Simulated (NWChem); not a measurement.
```
          SMILES  formula  geometry optimised at
-  -------------  -------  ---------------------
A   FC(Cl)(Cl)Cl    CCl3F          PBE0/def2-SVP
B       CC(Br)Br  C2H4Br2          PBE0/def2-SVP
C     Br[SiH2]Br  SiH2Br2          PBE0/def2-SVP
D  ClC(Br)(Br)Br   CBr3Cl          PBE0/def2-SVP
```

Rank by dipole moment, lowest first, as NWChem gives it at B3LYP/def2-SVP.

D (0.06 D), A (0.32 D), C (1.14 D), B (1.81 D)
